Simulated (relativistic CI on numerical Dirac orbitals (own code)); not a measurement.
**Radial parameters of Lr LIX**

These numbers are calculated, not measured: Dirac-Coulomb-Breit CI, KLI orbitals optimised for each configuration, model QED (radiative potential, 1s self-energy scaled to tabulated hydrogen-like ionisation energies), unscaled Slater integrals (own radial code, finite nucleus).

Slater integrals F^k, G^k are unscaled and averaged over j, outside the closed core [Ar] 3d10; ζ comes from projecting the Hamiltonian with its Breit term on Σ l·s of the shell.

- 4s2.4p6.4d9: ζ(4d) = 317190 cm⁻¹; <r>(4d) = 0.2689, <r^2>(4d) = 0.0829 (bohr units).
- 4s2.4p6.4d8.4f: F^2(4d,4d) = 369370, F^4(4d,4d) = 251440, ζ(4d) = 316920, F^2(4d,4f) = 374030, F^4(4d,4f) = 242100, G^1(4d,4f) = 362320, G^3(4d,4f) = 255990, G^5(4d,4f) = 189980, ζ(4f) = 69367 cm⁻¹; <r>(4d) = 0.2691, <r^2>(4d) = 0.08299, <r>(4f) = 0.2467, <r^2>(4f) = 0.06873 (bohr units).
- 4s2.4p5.4d10: ζ(4p) = 2.8486e+06 cm⁻¹; <r>(4p) = 0.2662, <r^2>(4p) = 0.08076 (bohr units).

Q: Give the Racah parameters of the d shell in 4s2.4p6.4d8.4f.

A: B = F²/49 − 5F⁴/441 = 4687 cm⁻¹ and C = 35F⁴/441 = 19955 cm⁻¹.

Averages of the first 10 configurations, taken without configuration mixing, which lowers the lowest level and can move excited configurations by several eV; other configurations of the list can lie among them:

```tsv
Configuration	Parity	States	Average energy above the lowest level (eV)
4s2.4p6.4d9	even	10	41.4
4s2.4p6.4d8.4f	odd	630	443.0
4s2.4p5.4d10	odd	6	592.5
4s2.4p5.4d9.4f	even	840	990.3
4s.4p6.4d10	even	2	1152.6
4s.4p6.4d9.4f	odd	280	1550.5
4s2.4p6.4d8.5s	even	90	1130.1
4s2.4p6.4d7.4f.5s	odd	3360	1530.8
4s2.4p6.4d8.5p	odd	270	1373.5
4s2.4p6.4d8.5d	even	450	1615.5
```

Cost: the run behind this took 0.8 s of wall time on one thread of Arm Neoverse V1. The host was shared with other jobs.
